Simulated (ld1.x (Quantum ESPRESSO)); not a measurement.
## Pa (Z = 91): TM pseudisation with BLYP, scalar-relativistic reference atom.

Input for ld1.x (Quantum ESPRESSO) 7.5:

```
&input
   title='Pa', zed=91., rel=1, dft='BLYP', iswitch=3,
   config='[Rn] 5f2 6d1 7s1 7p1',
   nld=4, rlderiv=3.90, eminld=-2.0, emaxld=5.0, deld=0.02
 /
 &inputp
   pseudotype=2, tm=.true., lloc=0,
   nlcc=.true., new_core_ps=.true., rcore=1.00,
   file_pseudopw='Pa.UPF', file_wfcaegen='ae.wfc', file_wfcncgen='nc.wfc', file_beta='beta', file_chi='chi'
 /
4
7P  2  1   1.00   0.00  3.55  3.55  0.0
6D  3  2   1.00   0.00  2.70  2.70  0.0
5F  4  3   2.00   0.00  1.05  1.05  0.0
7S  1  0   1.00   0.00  3.60  3.60  0.0
 &test
   configts(1)='5f2 6d1 7s1 7p1'
 /
```

Command:

```bash
ld1.x < Pa.in > Pa.out
```

Output (shortened: banner, matrices, multipoles, cross overlaps and the repeated all-electron block are left out):

```
Program LD1 v.7.5
     --------------------------- All-electron run ----------------------------

     Pa
     scalar relativistic calculation

     atomic number is 91.00
     dft =BLYP   lsd =0 sic =0 latt =0  beta=0.20 tr2=1.0E-14
     Exchange-correlation= BLYP
                           (   1   3   1   3   0   0   0)
     mesh =1291 r(mesh) = 100.90107 a.u. xmin = -7.00 dx = 0.01250
     1 Ry =  13.60569312 eV, c = 137.03599908

     n l     nl                  e(Ry)          e(Ha)          e(eV)
     1 0     1S 1( 2.00)     -8310.1540     -4155.0770   -113065.4054
     2 0     2S 1( 2.00)     -1547.3381      -773.6691    -21052.6076
     2 1     2P 1( 6.00)     -1289.4629      -644.7315    -17544.0366
     3 0     3S 1( 2.00)      -389.1939      -194.5970     -5295.2530
     3 1     3P 1( 6.00)      -317.4489      -158.7245     -4319.1126
     4 0     4S 1( 2.00)       -98.4619       -49.2310     -1339.6427
     4 1     4P 1( 6.00)       -75.0299       -37.5150     -1020.8344
     3 2     3D 1(10.00)      -254.3621      -127.1810     -3460.7726
     5 0     5S 1( 2.00)       -21.7382       -10.8691      -295.7635
     5 1     5P 1( 6.00)       -14.5494        -7.2747      -197.9543
     4 2     4D 1(10.00)       -51.1562       -25.5781      -696.0155
     6 0     6S 1( 2.00)        -3.4424        -1.7212       -46.8363
     5 2     5D 1(10.00)        -6.9198        -3.4599       -94.1488
     4 3     4F 1(14.00)       -25.7177       -12.8588      -349.9068
     6 1     6P 1( 6.00)        -1.7278        -0.8639       -23.5077
     5 3     5F 1( 2.00)        -0.2520        -0.1260        -3.4286
     6 2     6D 1( 1.00)        -0.2388        -0.1194        -3.2489
     7 0     7S 1( 1.00)        -0.3580        -0.1790        -4.8704
     7 1     7P 1( 1.00)        -0.1200        -0.0600        -1.6327

     final scf error:  5.9E-15 reached in  35 iterations

     Etot =  -54414.101410 Ry,  -27207.050705 Ha, -740341.565348 eV

     Ekin =   63791.845568 Ry,   31895.922784 Ha,  867932.274543 eV
     Encl = -137560.966904 Ry,  -68780.483452 Ha,-1871612.301395 eV
     Eh   =   20282.702258 Ry,   10141.351129 Ha,  275960.222622 eV
     Exc  =    -927.682332 Ry,    -463.841166 Ha,  -12621.761118 eV

     normalization and overlap integrals

     s(1S/1S) =  1.000000  <r> =   0.0139  <r2> =    0.0003  r(max) =   0.0082
     s(2S/2S) =  1.000000  <r> =   0.0582  <r2> =    0.0040  r(max) =   0.0492
     s(2P/2P) =  1.000000  <r> =   0.0541  <r2> =    0.0036  r(max) =   0.0419
     s(3S/3S) =  1.000000  <r> =   0.1502  <r2> =    0.0258  r(max) =   0.1390
     s(3P/3P) =  1.000000  <r> =   0.1543  <r2> =    0.0276  r(max) =   0.1407
     s(4S/4S) =  1.000000  <r> =   0.3258  <r2> =    0.1197  r(max) =   0.3093
     s(4P/4P) =  1.000000  <r> =   0.3507  <r2> =    0.1396  r(max) =   0.3293
     s(3D/3D) =  1.000000  <r> =   0.1403  <r2> =    0.0230  r(max) =   0.1152
     s(5S/5S) =  1.000000  <r> =   0.6817  <r2> =    0.5192  r(max) =   0.6467
     s(5P/5P) =  1.000000  <r> =   0.7680  <r2> =    0.6617  r(max) =   0.7147
     s(4D/4D) =  1.000000  <r> =   0.3643  <r2> =    0.1527  r(max) =   0.3334
     s(6S/6S) =  1.000000  <r> =   1.5080  <r2> =    2.5396  r(max) =   1.3863
     s(5D/5D) =  1.000000  <r> =   0.9069  <r2> =    0.9343  r(max) =   0.8201
     s(4F/4F) =  1.000000  <r> =   0.3623  <r2> =    0.1539  r(max) =   0.2906
     s(6P/6P) =  1.000000  <r> =   1.8616  <r2> =    3.9005  r(max) =   1.6514
     s(5F/5F) =  1.000000  <r> =   1.5976  <r2> =    3.2631  r(max) =   1.1070
     s(6D/6D) =  1.000000  <r> =   3.1989  <r2> =   12.1456  r(max) =   2.4330
     s(7S/7S) =  1.000000  <r> =   4.0266  <r2> =   18.3053  r(max) =   3.4526
     s(7P/7P) =  1.000000  <r> =   5.9342  <r2> =   40.3143  r(max) =   4.8995

     ------------------------ End of All-electron run ------------------------

     --------------------- Generating NC pseudopotential ---------------------

      Generating local pot.: lloc=0, matching radius rcloc =   3.6000

      Computing core charge for nlcc:

       r > 1.00 : true rho core
      Core charge pseudized with two Bessel functions
      Integrated core pseudo-charge :  37.69

      Wfc   7P  rcut= 3.540  Using Troullier-Martins method

      Wfc   6D  rcut= 2.689  Using Troullier-Martins method

      Wfc   5F  rcut= 1.040  Using Troullier-Martins method

     ------------------- End of pseudopotential generation -------------------

     Computing logarithmic derivative in   3.88806
     Computing logarithmic derivative in   3.88806
     Computing the partial wave expansion
       no projector for channel:   0
     R is outside the sphere for l=    1 j= 0.00
     R is outside the sphere for l=    2 j= 0.00
     R is outside the sphere for l=    3 j= 0.00

     ---------------------- Testing the pseudopotential ----------------------

     Pa
     scalar relativistic calculation

     atomic number is 91.00   valence charge is  5.00
     dft =BLYP   lsd =0 sic =0 latt =0  beta=0.20 tr2=1.0E-14
     mesh =1291 r(mesh) = 100.90107 xmin = -7.00 dx = 0.01250

     n l     nl             e AE (Ry)        e PS (Ry)    De AE-PS (Ry)
     4 3     5F   1( 2.00)       -0.25200       -0.25167       -0.00032
     3 2     6D   1( 1.00)       -0.23879       -0.23879       -0.00000
     1 0     7S   1( 1.00)       -0.35796       -0.35797        0.00000
     2 1     7P   1( 1.00)       -0.12000       -0.12000       -0.00000

     eps = 5.5E-16  iter =  9

     Etot =  -54414.101410 Ry,  -27207.050705 Ha, -740341.565348 eV
     Etotps =  -105.805460 Ry,     -52.902730 Ha,   -1439.556621 eV

     Ekin =      21.606872 Ry,      10.803436 Ha,     293.976465 eV
     Encl =      -9.425379 Ry,      -4.712690 Ha,    -128.238815 eV
     Ehrt =       7.427388 Ry,       3.713694 Ha,     101.054763 eV
     Ecxc =    -102.128339 Ry,     -51.064169 Ha,   -1389.526833 eV
     (Ecc =     -97.354967 Ry,     -48.677484 Ha,   -1324.581809 eV)
     Epseu=     -23.286002 Ry,     -11.643001 Ha,    -316.822202 eV

     ---------------------- End of pseudopotential test ----------------------
```

Generation and configuration tests took about 3.5 s on one core of a shared server CPU.

Transferability test of the new file with ld1.x, input:

```
&input
   title='Pa', zed=91., rel=1, dft='BLYP', iswitch=2,
   config='[Rn] 5f2 6d1 7s1 7p1'
 /
 &test
   file_pseudo='Pa.UPF', nconf=8,
   configts(1)='5f2 6d1 7s1 7p1',
   configts(2)='5f2 6d1 7s2 7p0',
   configts(3)='5f2 6d1 7s1 7p0',
   configts(4)='5f2 6d1 7s0 7p0',
   configts(5)='5f1 6d1 7s2 7p0',
   configts(6)='5f3 6d1 7s0 7p0',
   configts(7)='5f3 6d0 7s1 7p0',
   configts(8)='5f1 6d2 7s1 7p0'
 /
```

```bash
ld1.x < Pa.test.in > Pa.test.out
```

Pseudopotential blocks of its output, shortened (energy terms left out; the distinct warnings before each block abridged to one line each):

```
     ---------------------- Testing the pseudopotential ----------------------

     n l     nl             e AE (Ry)        e PS (Ry)    De AE-PS (Ry)
     4 3     5F   1( 2.00)       -0.25200       -0.25167       -0.00032
     3 2     6D   1( 1.00)       -0.23879       -0.23879       -0.00000
     1 0     7S   1( 1.00)       -0.35796       -0.35797        0.00000
     2 1     7P   1( 1.00)       -0.12000       -0.12000       -0.00000

     eps = 3.9E-15  iter = 10

     Etot =  -54414.101410 Ry,  -27207.050705 Ha, -740341.565348 eV
     Etotps =  -105.805460 Ry,     -52.902730 Ha,   -1439.556621 eV

     ---------------------- End of pseudopotential test ----------------------

          ---------------------- Testing the pseudopotential ----------------------

     n l     nl             e AE (Ry)        e PS (Ry)    De AE-PS (Ry)
     4 3     5F   1( 2.00)       -0.15562       -0.15652        0.00090
     3 2     6D   1( 1.00)       -0.16143       -0.16068       -0.00076
     1 0     7S   1( 2.00)       -0.29532       -0.29487       -0.00045
     2 1     7P   1( 0.00)       -0.07734       -0.07757        0.00023

     eps = 6.3E-15  iter =  8

     Etot =  -54414.329220 Ry,  -27207.164610 Ha, -740344.664864 eV
     Etotps =  -106.033049 Ry,     -53.016524 Ha,   -1442.653125 eV
     dEtot_ae =      -0.227810 Ry
     dEtot_ps =      -0.227589 Ry,   Delta E=      -0.000221 Ry

     ---------------------- End of pseudopotential test ----------------------

          ---------------------- Testing the pseudopotential ----------------------

     n l     nl             e AE (Ry)        e PS (Ry)    De AE-PS (Ry)
     4 3     5F   1( 2.00)       -0.59202       -0.59006       -0.00196
     3 2     6D   1( 1.00)       -0.56578       -0.56551       -0.00027
     1 0     7S   1( 1.00)       -0.66881       -0.66900        0.00020
     2 1     7P   1( 0.00)       -0.38740       -0.38779        0.00039

     eps = 5.1E-17  iter =  7

     Etot =  -54413.851583 Ry,  -27206.925792 Ha, -740338.166279 eV
     Etotps =  -105.555414 Ry,     -52.777707 Ha,   -1436.154567 eV
     dEtot_ae =       0.249827 Ry
     dEtot_ps =       0.250046 Ry,   Delta E=      -0.000219 Ry

     ---------------------- End of pseudopotential test ----------------------

          ---------------------- Testing the pseudopotential ----------------------

     n l     nl             e AE (Ry)        e PS (Ry)    De AE-PS (Ry)
     4 3     5F   1( 2.00)       -1.09534       -1.09647        0.00114
     3 2     6D   1( 1.00)       -1.02541       -1.02938        0.00397
     1 0     7S   1( 0.00)       -1.08378       -1.08756        0.00378
     2 1     7P   1( 0.00)       -0.74153       -0.74619        0.00466

     eps = 2.6E-18  iter =  7

     Etot =  -54412.978569 Ry,  -27206.489284 Ha, -740326.288314 eV
     Etotps =  -104.680357 Ry,     -52.340179 Ha,   -1424.248814 eV
     dEtot_ae =       1.122841 Ry
     dEtot_ps =       1.125103 Ry,   Delta E=      -0.002262 Ry

     ---------------------- End of pseudopotential test ----------------------

          Warning: n=4, l=3 expected 0 nodes, found 1
     ---------------------- Testing the pseudopotential ----------------------

     n l     nl             e AE (Ry)        e PS (Ry)    De AE-PS (Ry)
     4 3     5F   1( 1.00)       -0.90953       -1.03773        0.12820  !
     3 2     6D   1( 1.00)       -0.69832       -0.72301        0.02468  !
     1 0     7S   1( 2.00)       -0.74761       -0.74765        0.00005
     2 1     7P   1( 0.00)       -0.43111       -0.43486        0.00375

     eps = 4.3E-15  iter =  9

     Etot =  -54413.809464 Ry,  -27206.904732 Ha, -740337.593217 eV
     Etotps =  -105.455825 Ry,     -52.727912 Ha,   -1434.799593 eV
     dEtot_ae =       0.291946 Ry
     dEtot_ps =       0.349635 Ry,   Delta E=      -0.057689 Ry

     ---------------------- End of pseudopotential test ----------------------

          ---------------------- Testing the pseudopotential ----------------------

     n l     nl             e AE (Ry)        e PS (Ry)    De AE-PS (Ry)
     4 3     5F   1( 3.00)       -0.34797       -0.28668       -0.06129  !
     3 2     6D   1( 1.00)       -0.45953       -0.45983        0.00031
     1 0     7S   1( 0.00)       -0.59975       -0.61191        0.01216  !
     2 1     7P   1( 0.00)       -0.34745       -0.35662        0.00917  !

     eps = 3.3E-15  iter = 18

     Etot =  -54413.684048 Ry,  -27206.842024 Ha, -740335.886846 eV
     Etotps =  -105.338886 Ry,     -52.669443 Ha,   -1433.208554 eV
     dEtot_ae =       0.417362 Ry
     dEtot_ps =       0.466574 Ry,   Delta E=      -0.049212 Ry

     ---------------------- End of pseudopotential test ----------------------

          ---------------------- Testing the pseudopotential ----------------------

     n l     nl             e AE (Ry)        e PS (Ry)    De AE-PS (Ry)
     4 3     5F   1( 3.00)       -0.41092       -0.34734       -0.06357  !
     3 2     6D   1( 0.00)       -0.50287       -0.49796       -0.00491
     1 0     7S   1( 1.00)       -0.63178       -0.63856        0.00678  !
     2 1     7P   1( 0.00)       -0.36789       -0.37222        0.00433

     eps = 7.7E-15  iter = 14

     Etot =  -54413.818747 Ry,  -27206.909373 Ha, -740337.719520 eV
     Etotps =  -105.485510 Ry,     -52.742755 Ha,   -1435.203480 eV
     dEtot_ae =       0.282663 Ry
     dEtot_ps =       0.319950 Ry,   Delta E=      -0.037287 Ry

     ---------------------- End of pseudopotential test ----------------------

          ---------------------- Testing the pseudopotential ----------------------

     n l     nl             e AE (Ry)        e PS (Ry)    De AE-PS (Ry)
     4 3     5F   1( 1.00)       -0.80974       -0.90972        0.09998  !
     3 2     6D   1( 2.00)       -0.63525       -0.65158        0.01633  !
     1 0     7S   1( 1.00)       -0.70577       -0.70399       -0.00179
     2 1     7P   1( 0.00)       -0.40579       -0.40707        0.00128

     eps = 1.3E-15  iter = 11

     Etot =  -54413.749628 Ry,  -27206.874814 Ha, -740336.779107 eV
     Etotps =  -105.417085 Ry,     -52.708543 Ha,   -1434.272514 eV
     dEtot_ae =       0.351782 Ry
     dEtot_ps =       0.388375 Ry,   Delta E=      -0.036593 Ry

     ---------------------- End of pseudopotential test ----------------------
```
